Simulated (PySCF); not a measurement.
Compound: MoO2(OMe)2, C2H6MoO4 (singlet state).
SMILES: `C[O][Mo](=[O])(=[O])[O]C`

The closed-shell ground state was solved at several levels (PySCF, density fitting, gas phase). Geometry: PBE0-D3(BJ)/def2-SVP; no solvent, vibrations or thermal averaging. Atoms past krypton carry effective core potentials; spin–orbit coupling is left out.

```tsv
level	basis functions	total energy (Eh)	HOMO (eV)	LUMO (eV)	gap (eV)	dipole (D)
PBE0/pcSseg-1 (def2-TZVP on Mo)	172	-448.6153	-8.67	-1.90	6.77	2.52
CAM-B3LYP/def2-SVPD	214	-448.5990	-10.21	-1.01	9.20	2.64
```

Estimate the row for KT2/pcSseg-1 (def2-TZVP on Mo), a basis of 172 functions; the other rows only guide the guess.

Total energy -455.0629 Eh, HOMO -7.18 eV, LUMO -2.76 eV, gap 4.42 eV, dipole 2.47 D.

Over all these levels, which gives the widest orbital gap and which the narrowest?

CAM-B3LYP/def2-SVPD (range-separated hybrid) has the widest, 9.20 eV, and KT2/pcSseg-1 (def2-TZVP on Mo) (GGA) the narrowest, 4.42 eV. Functional and basis both differ between the two, so the spread mixes both effects.

How far do the dipole and the HOMO energy spread over the levels?

The dipole runs from 2.47 to 2.64 D (mean 2.54 D) and the HOMO from -10.21 to -7.18 eV.

Wall-clock times with 13 atoms in the input: PBE0/pcSseg-1 Mo:def2-TZVP NMR shielding, 28 s; KT2/pcSseg-1 Mo:def2-TZVP NMR shielding, 30 s; TDDFT CAM-B3LYP/def2-SVPD, 5.7 min. They ran on one thread of Arm Neoverse V2. Each time covers all that its run computed. The hosts were shared with other jobs, which can slow a run.
